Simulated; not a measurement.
Reactions of `C[SiH]1N=C1F`.

Gas-phase electronic energies from the program, PBE0-D4/def2-TZVP geometries. CCSD(T)/CBS is the MP2 limit (def2-TZVPP, def2-QZVPP) plus CCSD(T) − MP2 in def2-TZVPP, frozen cores. This one scheme is used for every species. Functionals use def2-TZVPP. Triplets are unrestricted, without spin–orbit coupling. def2 core potentials past Kr. For In outer-core shells are correlated without core-valence functions, which leaves a few kJ/mol of doubt a bond. One conformer a species, not always the lowest.

| reaction | MP2/CBS(def2) (kJ/mol) | r2SCAN-D4 (kJ/mol) | ωB97X-V (kJ/mol) |
| --- | --- | --- | --- |
| `C[SiH]1N=C1F` + `C[NH][In]([Cl])[Cl]` → `FC1=N[SiH]1Cl` + `C[NH][In]([CH3])[Cl]` | 27 | 32 | 34 |
| `C[SiH]1N=C1F` + HCl → `FC1=N[SiH]1Cl` + CH₄ | -97 | -97 | -93 |
| `C[SiH]1N=C1F` + NH₃ → `N[SiH]1N=C1F` + CH₄ | -74 | -72 | -73 |
| `C[SiH]1N=C1F` + H–F → `FC1=N[SiH]1F` + CH₄ | -130 | -138 | -136 |
| `C[SiH]1N=C1F` + `N[Si]O` → `CO[Si]N` + `FC1=N[SiH2]1` | 110 | 102 | 97 |
| `C[SiH]1N=C1F` + H₂ → `C[SiH]1C=N1` + H–F | -69 | -46 | -51 |
| `C[SiH]1N=C1F` + H₂ → `FC1=N[SiH2]1` + CH₄ | -9 | -12 | -16 |
| `C[SiH]1N=C1F` + CH₃OH → `COC1=N[SiH]1C` + H–F | -61 | -46 | -42 |
| `C[SiH]1N=C1F` + `FB(F)S` → `CSB(F)F` + `FC1=N[SiH2]1` | 63 | 63 | 61 |
| `C[SiH]1N=C1F` → `[CH2]` (triplet) + `FC1=N[SiH2]1` | 504 | 469 | 499 |

Q: Give the CCSD(T)/CBS values in the same order. (Estimate.)

A: the program gave: 31, -93, -72, -130, 103, -69, -14, -53, 62, 489 kJ/mol.

Largest T1 diagnostic: 0.016, for `FC1=N[SiH2]1`.

Wall-clock times of runs on species here (2 to 13 atoms): PBE0-D4/def2-TZVPP single point (20 runs), 0.05 to 7.5 s each on 2 to 4 threads, plus one NVIDIA H100 GPU for one of the runs; PBE0-D4/def2-TZVP vibrational analysis (18 runs), 0.15 s to 3.3 min each on 2 to 4 threads, plus one NVIDIA H100 GPU for one of the runs. They ran on various AMD EPYC, Arm Neoverse and Intel Xeon processors (where recorded). Some hosts and some GPUs were shared with other jobs. The program was a development build.
